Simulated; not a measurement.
H3FGeSi, SMILES `[F][Ge][SiH3]` (lower singlet) (charge 0, multiplicity 1). This singlet lies 1.23 eV below the relaxed triplet at the level frozen-core CCSD(T)/cc-pVTZ.

Cartesian coordinates (Å):
```xyz
6

F      2.3822     0.5913     0.3896
Ge     1.7053    -0.8963    -0.3130
Si    -0.6584    -0.0670    -0.0643
H     -0.8214     1.1970    -0.8306
H     -0.9351     0.2148     1.3693
H     -1.6726    -1.0398    -0.5510
```
Charge 0, multiplicity 1.

The restricted HF start is unstable towards unrestricted orbitals.

Task: Give the natural occupations of the active orbitals, the CASSCF energy and the corrected energy for frozen-core SC-NEVPT2@CASSCF(2e,2o)/cc-pVTZ // B3LYP-D3(BJ)/def2-TZVP.

Result: 
```json
{
 "natural_occupations": "1.93, 0.07",
 "CASSCF energy": "-2465.5993 Ha",
 "corrected_energy": "-2466.1251 Ha"
}
```
